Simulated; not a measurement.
The aim was a calculation of C₂H₄N₃ (SMILES c1n[nH]c[nH+]1), charge +1, singlet, geometry from GFN2-xTB with CAM-B3LYP/def2-SV(P).

Input for the program:
Input:
```yaml
crystal:
  atoms:
    - {symbol: C, position_ang: [-0.72438958, -0.87288884, -0.09129060]}
    - {symbol: N, position_ang: [0.55762667, -1.03705194, -0.15259445]}
    - {symbol: N, position_ang: [1.09045631, 0.16973986, -0.01179850]}
    - {symbol: C, position_ang: [0.15167649, 1.09037013, 0.13747465]}
    - {symbol: N, position_ang: [-1.01674140, 0.44847481, 0.09012567]}
    - {symbol: H, position_ang: [-1.44403652, -1.66418423, -0.17208821]}
    - {symbol: H, position_ang: [2.10037297, 0.28380633, -0.02835101]}
    - {symbol: H, position_ang: [0.29970022, 2.14638776, 0.27058309]}
    - {symbol: H, position_ang: [-1.93914925, 0.86096327, 0.17262278]}
basis:
  gaussian:
    orbitals: def2-SV_P_.json
hamiltonian:
  xc: cam_b3lyp
total_charge: 1
```
The basis file holds def2-SV(P) in the JSON format of the Basis Set Exchange.

What the program printed (banner, timings and long lists left out):

```
Error: YAML parse error: error: line 2 column 3: crystal: missing field `lattice` (a structure is typed as `lattice` and `atoms`, a molecule's as `atoms` in Å alone, or read from a run's directory, `checkpoint`)
 --> <input>:2:3
  |
1 | crystal:
2 |   atoms:
  |   ^ crystal: missing field `lattice` (a structure is typed as `lattice` and `atoms`, a molecule's as `atoms` in Å alone, or read from a run's directory, `checkpoint`)
3 |     - {symbol: C, position_ang: [-0.72438958, -0.87288884, -0.09129…
4 |     - {symbol: N, position_ang: [0.55762667, -1.03705194, -0.152594…
  |
```

Problem. Why isn't this the intended calculation, and what should change?

Solution. periodic was left out. The program stops before any SCF cycle: `Error: YAML parse error: error: line 2 column 3: crystal: missing field 'lattice' (a structure is typed as 'lattice' and 'atoms', a molecule's as 'atoms' in Å alone, or read from a run's directory, 'checkpoint')`. Mend: periodic: [false, false, false].
```diff
 crystal:
+  periodic: [false, false, false]
   atoms:
```
The mended run converges to -242.29819 Eh.
